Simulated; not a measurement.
Results of a calculation; reference values are marked as such.
Md L, 52 electrons, occupied as [Kr] 4d10 4f6 (the NIST ground configuration).

Level of theory: Dirac Kohn-Sham, relativistic LDA (MacDonald-Vosko exchange, VWN5 correlation), spin-unpolarised, spherical densities, finite nucleus; open shells fill j = l - 1/2 first; Fermi nuclear charge, rms radius 5.89 fm (estimated from 0.836 A^(1/3) + 0.57 fm) (a radial shooting solver on a logarithmic mesh with Libxc functionals).

Energy parts (hartree):
| part | energy |
|---|---|
| total | -34137.0197 |
| kinetic | 44407.8338 |
| electron-nucleus | -86058.3332 |
| Hartree | 7877.3990 |
| exchange-correlation | -363.9193 |

Orbitals (lengths in bohr, moments of r in powers of bohr; <r^-3> diverges for s and p1/2):
orbital	occ.	eigenvalue (hartree)	<r^2>	<r^-3>
1s1/2	2	-5394.383	0.0002012	-
2s1/2	2	-1111.699	0.002911	-
2p1/2	2	-1080.011	0.001956	-
2p3/2	4	-857.5150	0.003106	49330
3s1/2	2	-348.0507	0.01874	-
3p1/2	2	-333.3557	0.01662	-
3p3/2	4	-280.2139	0.02243	12940
3d3/2	4	-257.3877	0.01658	2329
3d5/2	6	-247.1490	0.01808	1692
4s1/2	2	-145.9588	0.07967	-
4p1/2	2	-139.1459	0.07759	-
4p3/2	4	-122.9947	0.09802	4072
4d3/2	4	-112.4228	0.09178	723.4
4d5/2	6	-109.3828	0.09738	513.8
4f5/2	6	-96.13686	0.08008	141.4
4f7/2	0	-95.20409	0.08232	131.3

The highest occupied level is 4f5/2 at -2616.0 eV. The electron density at the nucleus is 1.299e+07 e/bohr^3.

The run behind this took 0.11 s of wall time on one thread (processor not recorded).
